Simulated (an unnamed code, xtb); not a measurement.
## Relative energy of two structures of C2H6AlClS

Structure a: a singlet given by its coordinates. Structure b: a singlet given by its coordinates. Both are isolated molecules in the gas phase, relaxed with r2SCAN-D4/def2-SVP.

a (Å):

```yaml
atoms:
  - { symbol: C, position_ang: [0.0674, 0.4385, -0.8530] }
  - { symbol: C, position_ang: [-2.3667, 0.3038, 1.5659] }
  - { symbol: Al, position_ang: [-1.6744, 0.9343, -0.1444] }
  - { symbol: Cl, position_ang: [-3.0027, 2.1181, -1.3059] }
  - { symbol: S, position_ang: [-1.4448, 1.8142, 2.2316] }
  - { symbol: H, position_ang: [-0.0417, -0.2296, -1.7248] }
  - { symbol: H, position_ang: [0.6280, 1.3210, -1.2039] }
  - { symbol: H, position_ang: [0.6971, -0.0900, -0.1175] }
  - { symbol: H, position_ang: [-2.0520, -0.5901, 2.1214] }
  - { symbol: H, position_ang: [-3.4246, 0.5142, 1.7835] }
  - { symbol: H, position_ang: [-0.2204, 1.2408, 2.3013] }
```

Close contacts (Å): C1–Al3 1.94, C2–Al3 1.95, C2–S5 1.89, Al3–Cl4 2.12, Al3–S5 2.54, C1–H6 1.10, C1–H7 1.10, C1–H8 1.10, C2–H9 1.10, C2–H10 1.10, S5–H11 1.35.

b (Å):

```xyz
11

C     0.4370    0.7555   -0.5899
C    -2.0523   -0.2383    1.5279
Al   -1.3502    0.9662    0.1428
Cl   -1.1790    0.9095    2.7283
S    -2.6689    2.5387   -0.6501
H     0.4272    0.1160   -1.4899
H     1.1229    0.2879    0.1358
H     0.8752    1.7217   -0.8901
H    -3.7444    2.1645    0.0785
H    -1.6147   -1.2319    1.6982
H    -3.1084   -0.2371    1.8311
```

Close contacts (Å): C1–Al3 1.94, C2–Al3 1.97, C2–Cl4 1.88, Al3–Cl4 2.59, Al3–S5 2.20, C1–H6 1.10, C1–H7 1.10, C1–H8 1.10, C2–H10 1.10, C2–H11 1.10, S5–H9 1.35.

Estimate which is lower in electronic energy at CCSD(T)/def2-SVP + ΔMP2/def2-TZVPP, and by roughly how much.

The CCSD(T)/def2-SVP + ΔMP2/def2-TZVPP calculation puts structure a lower, by 18.1 kcal/mol.

How the difference moves with the method:

```
                             level            geometry  E(b) − E(a) (kcal/mol)  departure from the last row (kcal/mol)  job, with rough time for the two
                          GFN2-xTB            GFN2-xTB                     +18.0                                    −0.1                      optimisation
                         HF/STO-3G            GFN2-xTB                     +29.2                                   +11.1              single point, 0.32 s
      r2SCAN-D4/def2-SVP//GFN2-xTB            GFN2-xTB                     +20.1                                    +2.0               single point, 2.4 s
                r2SCAN-D4/def2-SVP  r2SCAN-D4/def2-SVP                     +19.2                                    +1.1                optimisation, 55 s
                       HF/def2-SVP  r2SCAN-D4/def2-SVP                     +18.6                                    +0.4           part of the CCSD(T) run
                      MP2/def2-SVP  r2SCAN-D4/def2-SVP                     +20.3                                    +2.1           part of the CCSD(T) run
                  CCSD(T)/def2-SVP  r2SCAN-D4/def2-SVP                     +19.2                                    +1.0                      single point
CCSD(T)/def2-SVP + ΔMP2/def2-TZVPP  r2SCAN-D4/def2-SVP                     +18.1                                                        single point, 25 s
```

The levels shown agree on the order. The largest departure from CCSD(T)/def2-SVP + ΔMP2/def2-TZVPP is that of HF/STO-3G, 11.1 kcal/mol. The last row adds to CCSD(T) the change of the MP2 difference between the two basis sets, here −1.0 kcal/mol.

With thermal terms from frequencies at re-optimised GFN2-xTB minima (ideal gas, soft modes damped towards free rotors, one conformer each, 298.15 K, 1 atm): on the last row, ΔE + ΔZPE = +17.2, ΔH = +17.6, ΔG = +16.6 kcal/mol.

The correlated steps freeze 17 core orbitals. Programs: unnamed code, xtb 6.7.1; the last row on 2 threads of Intel(R) Xeon(R) 6975P-C (Granite Rapids) on a shared host.
